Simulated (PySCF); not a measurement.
# Shifts of the heteroatoms

Cartesian coordinates in Å; atom numbers follow the order of the lines, from 1:
```xyz
21

C    -1.592    1.186   -0.131
C    -0.769   -0.081   -0.028
C    -1.310   -1.196   -0.900
C     0.743    0.020    0.214
C     1.385    1.387    0.344
C     1.668   -0.996   -0.426
C    -0.179   -0.441    1.301
F    -0.159   -1.728    1.721
F    -0.404    0.336    2.387
H    -1.447    1.646   -1.106
H    -1.329    1.905    0.639
H    -2.648    0.947   -0.017
H    -1.136   -0.965   -1.949
H    -2.382   -1.297   -0.742
H    -0.848   -2.151   -0.671
H     2.375    1.286    0.785
H     1.491    1.842   -0.639
H     0.804    2.049    0.977
H     1.286   -2.007   -0.332
H     1.797   -0.766   -1.482
H     2.643   -0.959    0.056
```

- structure optimised with GFN2-xTB
- σ from GIAO-PBE0/pcSseg-1
- run in PySCF 2.14.0 with density-fitted response routines
- one averaged value for each set of equivalent atoms, non-relativistic Hamiltonian, one conformer, isolated molecule

What are the ¹⁹F shifts?

Answers


```
atoms              environment  σ (ppm)  δ (ppm)
F8/F9  fluorine of a CF2 group    342.1   -148.1
```

Shieldings were converted by a linear fit to measured shifts: ¹⁹F: δ = 146.13 − 0.903σ +14.6 on sp3 carbon (rms 6.0 ppm, 223 shifts, 7.0 ppm with the 5 outliers that the fit left out vs CFCl3, solution or neat liquid). Occasional misses reach two or three times the rms, and more in compound classes unlike the fitted ones.

On a 500 MHz spectrometer ¹⁹F resonates near 470.5 MHz, so 1 ppm is 470.5 Hz.

Timing: the PBE0/pcSseg-1 NMR shielding run behind this (21 atoms in its input) took 39 s (wall time) on one thread (processor not recorded).
